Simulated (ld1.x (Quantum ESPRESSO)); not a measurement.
## Ranking TM potentials for Po

All share these settings but for the change named:

- Element: polonium
- Generator: ld1.x (Quantum ESPRESSO) 7.5
- Type: norm-conserving Troullier–Martins (Kleinman–Bylander form)
- Functional: PBE
- Relativity: scalar-relativistic
- Frozen core: [Xe] 4f14
- Valence charge: 16
- Reference configuration: 5d10 6s2 6p3 (charge +1)
- Partial waves: 6s (bound): rc 1.70 bohr; 6p (bound): rc 2.40 bohr; 5d (bound): rc 1.10 bohr; 5f channel at 0.2 Ry: rc 2.55 bohr
- Local potential: all-electron potential smoothed inside 2.00 bohr (lloc = -2)
- Core correction: none

Test errors are all-electron minus pseudo excitation energies from the reference, over 5d10 6s2 6p4; 5d10 6s2 6p2; 5d10 6s2 6p1; 5d10 6s2 6p4.3; 5d10 6s2 6p0; 5d9 6s2 6p5; 5d10 6s2 6p3.5. None of these files shows a bound ghost.

The base gives 226.8 meV.

Of 9 variants that were run, those that failed, showed a ghost or another fault, or gave nearly equal values are left out.

A variant can come out equal or close to the base, since the largest error may sit in a test that the change hardly touches while other tests move.

(1) Rank these variants by their largest absolute test error, smallest first.
A. wave 6s (bound): rc 1.70 bohr becomes 6s (bound): rc 1.80 bohr
B. wave 6s (bound): rc 1.70 bohr becomes 6s (bound): rc 1.52 bohr
C. wave 6s (bound): rc 1.70 bohr becomes 6s (bound): rc 2.56 bohr

Answers

(1) C (180.7 meV), B (204.9 meV), A (233.0 meV).

Cost: 4 timed runs behind this took 1.4 to 1.5 s of wall time each, on one thread (processor not recorded).
